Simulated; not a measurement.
Reactions of C4N4Sn, SMILES `N#[C][Sn]([C]#N)([C]#N)[C]#N`.

Program: an electronic-structure code. Geometries: PBE0-D4/def2-TZVP. ΔE: electronic, gas phase. CCSD(T)/CBS is the MP2 limit (def2-TZVPP, def2-QZVPP) plus CCSD(T) − MP2 in def2-TZVPP, frozen cores. This one scheme is used for every species, atoms too. Functionals use def2-TZVPP. No spin–orbit coupling; open shells (•) take unrestricted orbitals. Spin–orbit coupling would lower the free atoms: a little for C; strongly for Sn. def2 core potentials past Kr. Bonds to Ga, Ge, Sn are less sure, by a few kJ/mol each and by 10 to 20 or more in all where they break to atoms, as the def2 sets lack core-valence functions. Scalar relativity is left out up to krypton. One conformer a species, not always the lowest.

| reaction | PBE-D4 (kJ/mol) | ωB97M-V (kJ/mol) | CCSD(T)/CBS(def2) (kJ/mol) |
| --- | --- | --- | --- |
| `N#[C][Sn]([C]#N)([C]#N)[C]#N` + `COC(C)C` → `COC(C)(C)C#N` + `N#[C][SnH]([C]#N)[C]#N` | -11 | -10 | 0 |
| `N#[C][Sn]([C]#N)([C]#N)[C]#N` + `O=CO` → `N#COC=O` + `N#[C][SnH]([C]#N)[C]#N` | 91 | 106 | 118 |
| `N#[C][Sn]([C]#N)([C]#N)[C]#N` + `[SH][GeH3]` → `N#C[S][GeH3]` + `N#[C][SnH]([C]#N)[C]#N` | -3 | 13 | 23 |
| `N#[C][Sn]([C]#N)([C]#N)[C]#N` + H₂ → `N#[C][SnH]([C]#N)[C]#N` + `C#N` | -34 | -37 | -29 |
| `N#[C][Sn]([C]#N)([C]#N)[C]#N` + `[SiH3][GaH2]` → `N#[C][SnH]([C]#N)[C]#N` + `N#C[SiH2][GaH2]` | -58 | -59 | -51 |
| `N#[C][Sn]([C]#N)([C]#N)[C]#N` + `C=N` → `N#[C][SnH]([C]#N)[C]#N` + `C=NC#N` | 3 | 24 | 37 |
| `N#[C][Sn]([C]#N)([C]#N)[C]#N` + propane → `CC(C)C#N` + `N#[C][SnH]([C]#N)[C]#N` | -20 | -17 | -8 |
| `N#[C][Sn]([C]#N)([C]#N)[C]#N` → 4 C• + 4 N• + Sn• | 4708 | 4458 | 4441 |

Largest T1 diagnostic: 0.017, for `N#COC=O`.

Wall times of runs on species here (2 to 16 atoms): PBE-D4/def2-TZVPP single point (16 runs), 0.1 to 17 s each on 2 to 4 threads, plus one NVIDIA H100 GPU for 2 of the runs; PBE0-D4/def2-TZVP vibrational analysis (15 runs), 0.15 s to 3.2 min each on 2 to 4 threads, plus one NVIDIA H100 GPU for one of the runs. They ran on various AMD EPYC, Arm Neoverse and Intel Xeon processors (where recorded). Some hosts and some GPUs were shared, and the program was a development build.
